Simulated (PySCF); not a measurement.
A mixed set of molecules.

All values: CAM-B3LYP/def2-SVPD (PySCF) at GFN2-xTB geometries, gas phase, one conformer each. Core orbitals are frozen in the response; Δα² is half the sum of the squared differences of the principal polarisabilities.

(1) Rank by dipole moment, lowest first.
A. `Cc1cpc(C)s1`
B. `C#Cc1ncc(C)n1[SiH3]`
C. `[CH:1]#[C:2][CH2:3][Si@@:4]([CH3:5])([C:6]#[N:7])[N:8]=[CH2:9]` with C2–C3–Si4–C5 -54°, C3–Si4–N8–C9 -121°
D. `[CH2:1]=[N:2]/[N:3]=[CH:4]\[CH3:5]` with C1–N2–N3–C4 -101°
E. `[CH:1]#[C:2][C:3](=[O:4])[N:5]([CH3:6])[CH3:7]` with C2–C3–N5–C6 0°

(2) Rank by HOMO energy, lowest first.
A. `C#Cc1ncc(C)n1[SiH3]`
B. `C#CC[Si@@](C)(C#N)N=C`
C. `C#CC(=O)N(C)C`
D. `C=N/N=C\C`

Answers

(1) A (1.44 D), D (2.05 D), C (3.30 D), B (3.88 D), E (4.08 D).

(2) B (-9.00 eV), C (-8.62 eV), D (-8.20 eV), A (-7.50 eV).

All values together:

| SMILES | formula | μ (D) | HOMO (eV) | LUMO (eV) | α (Å³) | Δα (Å³) | electrons | α per electron (Å³) |
| --- | --- | --- | --- | --- | --- | --- | --- | --- |
| C#CC(=O)N(C)C | C5H7NO | 4.08 | -8.62 | 0.20 | 10.53 | 5.67 | 52 | 0.202 |
| C#Cc1ncc(C)n1[SiH3] | C6H8N2Si | 3.88 | -7.50 | 0.41 | 16.07 | 10.03 | 72 | 0.223 |
| C#CC[Si@@](C)(C#N)N=C | C6H8N2Si | 3.30 | -9.00 | -0.22 | 15.27 | 6.03 | 72 | 0.212 |
| C=N/N=C\C | C3H6N2 | 2.05 | -8.20 | 0.79 | 8.54 | 6.14 | 38 | 0.225 |
| O=CN[C@H]1C=CC1 | C5H7NO | 4.05 | -8.68 | 0.94 | 10.08 | 3.91 | 52 | 0.194 |
| C=N/C=N/C | C3H6N2 | 1.35 | -8.59 | -0.01 | 8.25 | 5.26 | 38 | 0.217 |
| Cc1cpc(C)s1 | C5H7PS | 1.44 | -7.59 | -0.17 | 14.93 | 7.54 | 68 | 0.220 |

Conformers: `[CH:1]#[C:2][C:3](=[O:4])[N:5]([CH3:6])[CH3:7]` with C2–C3–N5–C6 0°; `[CH:1]#[C:2][CH2:3][Si@@:4]([CH3:5])([C:6]#[N:7])[N:8]=[CH2:9]` with C2–C3–Si4–C5 -54°, C3–Si4–N8–C9 -121°; `[CH2:1]=[N:2]/[N:3]=[CH:4]\[CH3:5]` with C1–N2–N3–C4 -101°; `[O:1]=[CH:2][NH:3][C@H:4]1[CH:5]=[CH:6][CH2:7]1` with O1–C2–N3–C4 1°, C2–N3–C4–C5 135°; `[CH2:1]=[N:2]/[CH:3]=[N:4]/[CH3:5]` with C1–N2–C3–N4 55°.

Question: How closely does the mean polarisability follow the number of electrons in this set?

Answer: The correlation coefficient is 0.98; α per electron runs from 0.194 to 0.225 Å³.

Timing: 7 timed runs behind this (TDDFT CAM-B3LYP/def2-SVPD; inputs of 11 to 17 atoms) took 12 s to 2.3 min of wall time each (median 38 s), on one thread of various Arm Neoverse and Intel Xeon processors (where recorded). Some hosts were shared with other jobs, which can slow a run.
